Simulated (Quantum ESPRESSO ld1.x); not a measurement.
Fr51+, 36 electrons, occupied as [Kr]. Calculated with ld1.x of Quantum ESPRESSO 7.5: non-relativistic Kohn-Sham, LDA (Slater exchange, VWN5 correlation), spin-unpolarised, spherical densities, point nucleus; relativity is left out, which matters for an element this heavy.

Unscreened Slater integrals over Kohn-Sham orbitals (cm^-1).

integral,value
"F0(4p,4p)",572190
"F2(4p,4p)",297990
"F0(4p,4s)",567570
"G1(4p,4s)",380050
"F0(4p,3d)",726620
"F2(4p,3d)",208620
"G1(4p,3d)",67282
"G3(4p,3d)",68104
"F0(4p,3p)",708600
"F2(4p,3p)",228610
"G0(4p,3p)",60744
"G2(4p,3p)",73696
"F0(4p,3s)",699570
"G1(4p,3s)",60505
"F0(4s,4s)",563520
"F0(4s,3d)",713680
"G2(4s,3d)",63293
"F0(4s,3p)",696780
"G1(4s,3p)",71428
"F0(4s,3s)",689250
"G0(4s,3s)",53696
"F0(3d,3d)",1347800
"F2(3d,3d)",695510
"F4(3d,3d)",449560
"F0(3d,3p)",1229800
"F2(3d,3p)",587300
"G1(3d,3p)",612120
"G3(3d,3p)",412640
"F0(3d,3s)",1188000
"G2(3d,3s)",432600
"F0(3p,3p)",1160300
"F2(3p,3p)",585410
"F0(3p,3s)",1125800
"G1(3p,3s)",719680
"F0(3s,3s)",1097900

The calculation behind this took 1.4 s of wall time on one thread (processor not recorded).
